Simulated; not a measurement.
Ionisation ladder of mercury, from Hg44+ to Hg65+. Each ion is in the ground configuration listed by NIST, and IE = E(next ion) - E(this ion). Calculated with a radial shooting solver on a logarithmic mesh with Libxc functionals: scalar-relativistic Kohn-Sham, LDA (Slater exchange, VWN5 correlation), spin-polarised, spherical densities, finite nucleus; open shells are filled with parallel spins first (spin-orbit coupling, left out, can overturn this in heavy ions); Fermi nuclear charge, rms radius 5.4648 fm.

species,configuration,E (hartree),"IE, Delta-SCF (eV)",<r> HOMO (bohr),"IE, NIST (eV)",kind,error (eV)
Hg44+,[Kr],-18316.6421,2396.8,0.371,2354,theory,+42.8
Hg45+,[Ar] 3d10 4s2 4p5,-18228.5601,2456.9,0.369,2412,theory,+44.9
Hg46+,[Ar] 3d10 4s2 4p4,-18138.2704,2516.4,0.367,2478,theory,+38.4
Hg47+,[Ar] 3d10 4s2 4p3,-18045.7953,2591.3,0.365,2539,theory,+52.3
Hg48+,[Ar] 3d10 4s2 4p2,-17950.5664,2652.7,0.364,2745,theory,-92.3
Hg49+,[Ar] 3d10 4s2 4p1,-17853.0797,2713.5,0.362,2815,theory,-101.5
Hg50+,[Ar] 3d10 4s2,-17753.3603,2996.3,0.350,2981,theory,+15.3
Hg51+,[Ar] 3d10 4s1,-17643.2474,3064.7,0.349,3050,semi-emp.,+14.8
Hg52+,[Ar] 3d10,-17530.6224,5095.9,0.160,5055,theory,+40.9
Hg53+,[Ar] 3d9,-17343.3516,5236.6,0.158,5191,theory,+45.6
Hg54+,[Ar] 3d8,-17150.9092,5378.3,0.157,5335,theory,+43.3
Hg55+,[Ar] 3d7,-16953.2585,5520.9,0.156,5490,theory,+30.9
Hg56+,[Ar] 3d6,-16750.3680,5664.2,0.155,5636,theory,+28.2
Hg57+,[Ar] 3d5,-16542.2140,5847.8,0.154,5780,theory,+67.8
Hg58+,[Ar] 3d4,-16327.3096,5996.6,0.153,6041,theory,-44.4
Hg59+,[Ar] 3d3,-16106.9374,6146.4,0.152,6192,theory,-45.6
Hg60+,[Ar] 3d2,-15881.0620,6297.0,0.151,6356,theory,-59.0
Hg61+,[Ar] 3d1,-15649.6533,6448.1,0.150,6508,theory,-59.9
Hg62+,[Ar],-15412.6896,7082.8,0.168,6933,theory,+149.8
Hg63+,[Ne] 3s2 3p5,-15152.4023,7216.1,0.167,7066,theory,+150.1
Hg64+,[Ne] 3s2 3p4,-14887.2142,7347.6,0.167,7211,theory,+136.6
Hg65+,[Ne] 3s2 3p3,-14617.1939,7517.7,0.166,7350,theory,+167.7

Reference values: NIST Atomic Spectra Database (exp. = measured, semi-emp. = semi-empirical, theory = theoretical value adopted there). The ionisation energy per charge of the ion left behind rises most, in proportion, at Hg52+ ([Ar] 3d10), from 58.936 to 96.149 eV. Open shells are spherical and high-spin; term and fine-structure splittings are not resolved. Spin-orbit splitting is averaged out at the scalar-relativistic level.

Cost: 23 timed runs behind this took 0.11 to 0.19 s of wall time each (median 0.14 s), on one thread (processor not recorded).
